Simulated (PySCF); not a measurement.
Molecule: SMILES [C@@H](OC)(F)C(F)F, C$_{3}$H$_{5}$F$_{3}$O.

Atom-mapped SMILES (the numbers label the heavy atoms): `[CH3:1][O:2][C@H:3]([F:4])[CH:5]([F:6])[F:7]` (H(Xn): hydrogen on atom n).

Spin–spin couplings on one PBE0-D3(BJ)/def2-SVP geometry, PySCF, gas phase, non-relativistic, equivalent pairs averaged (spin–dipole term only in couplings to heteroatoms); isotopes $^{13}$C, $^{1}$H, $^{19}$F; basis pcJ-1.

Problem. How do the couplings (Hz) change with the functional? Times are CPU seconds on 1 thread of an Arm Neoverse N1, shared host.

Solution. 
```
functional  functions  $^{1}J$(C5,H(C5))  $^{1}J$(C3,H(C3))  $^{1}J$(C5,F7)  $^{1}J$(C1,H(C1))  $^{1}J$(C5,F6)  $^{1}J$(C3,F4)  $^{1}J$(C3,C5)  core-s
        HF        239              224.1              209.2          -189.3              181.2          -172.8          -159.5            99.1      61
       LDA        239              146.1              133.4          -338.0              112.7          -322.1          -292.8            42.9      33
       PBE        239              172.7              158.0          -349.0              135.7          -333.5          -306.3            55.7      51
       KT2        239              185.9              168.8          -350.2              143.6          -334.9          -302.2            45.5      56
      PBE0        239              178.7              164.2          -312.7              140.8          -296.3          -272.1            62.0      80
     B97-2        239              171.3              157.3          -307.1              135.2          -291.4          -267.8            60.7      81
 BHandHLYP        239              201.4              186.6          -273.5              160.8          -256.8          -236.5            74.7      88
 CAM-B3LYP        239              185.9              171.5          -304.2              146.7          -287.6          -263.1            63.6     110
```
